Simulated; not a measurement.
Pa IV, configuration [Rn] 5f1 7s1 (not the ground configuration). All-electron calculation, scalar-relativistic Kohn-Sham, PBE, spin-polarised, spherical densities, finite nucleus; open shells are filled with parallel spins first (spin-orbit coupling, left out, can overturn this in heavy ions); Fermi nuclear charge, rms radius 5.6995 fm. Program: a radial shooting solver on a logarithmic mesh with Libxc functionals.

Normalised radial functions P(r) = r R(r), r in bohr:

r,6s down,6p down
0.001203,0.0727,0.0029
0.001411,0.0800,0.0037
0.001643,0.0872,0.0047
0.001928,0.0950,0.0061
0.002245,0.1025,0.0077
0.002613,0.1098,0.0098
0.003067,0.1169,0.0126
0.00357,0.1227,0.0159
0.004189,0.1274,0.0203
0.004877,0.1298,0.0256
0.005723,0.1295,0.0325
0.006663,0.1255,0.0404
0.007819,0.1166,0.0506
0.009103,0.1026,0.0621
0.0106,0.0825,0.0755
0.01244,0.0542,0.0914
0.01448,0.0205,0.1080
0.01699,-0.0214,0.1262
0.01978,-0.0655,0.1428
0.02321,-0.1126,0.1575
0.02702,-0.1532,0.1661
0.03171,-0.1844,0.1658
0.03691,-0.1956,0.1531
0.04297,-0.1815,0.1249
0.05043,-0.1342,0.0763
0.05871,-0.0581,0.0130
0.06889,0.0464,-0.0660
0.0802,0.1517,-0.1419
0.09412,0.2410,-0.2054
0.1096,0.2754,-0.2309
0.1286,0.2331,-0.2029
0.1497,0.1126,-0.1177
0.1743,-0.0640,0.0143
0.2045,-0.2548,0.1703
0.2381,-0.3702,0.2870
0.2794,-0.3571,0.3238
0.3252,-0.1962,0.2468
0.3817,0.0857,0.0562
0.4443,0.3647,-0.1778
0.5214,0.5453,-0.3930
0.607,0.5216,-0.4853
0.7067,0.2893,-0.4177
0.8293,-0.1130,-0.1771
0.9654,-0.5242,0.1530
1.133,-0.8550,0.5090
1.319,-0.9956,0.7672
1.548,-0.9517,0.8951
1.802,-0.7763,0.8691
2.114,-0.5341,0.7215
2.462,-0.3213,0.5267
2.866,-0.1657,0.3368
3.363,-0.0688,0.1806
3.915,-0.0245,0.0845
4.594,-0.0065,0.0310
5.348,-0.0014,0.0096
6.276,-0.0002,0.0022
7.307,0.0000,0.0004
8.575,0.0000,0.0000
9.982,0.0000,0.0000

6s down: eigenvalue -72.323 eV, 5 radial nodes at r = 0.0157, 0.0644, 0.165, 0.365, 0.796 bohr, <r> = 1.48 bohr, 90 % of the charge inside 2.09 bohr. 6p down: eigenvalue -47.907 eV, 4 radial nodes at r = 0.0604, 0.172, 0.396, 0.903 bohr, <r> = 1.78 bohr, 90 % of the charge inside 2.54 bohr.

Run time: the calculation behind this needed 0.32 s of wall time on one thread (processor not recorded).
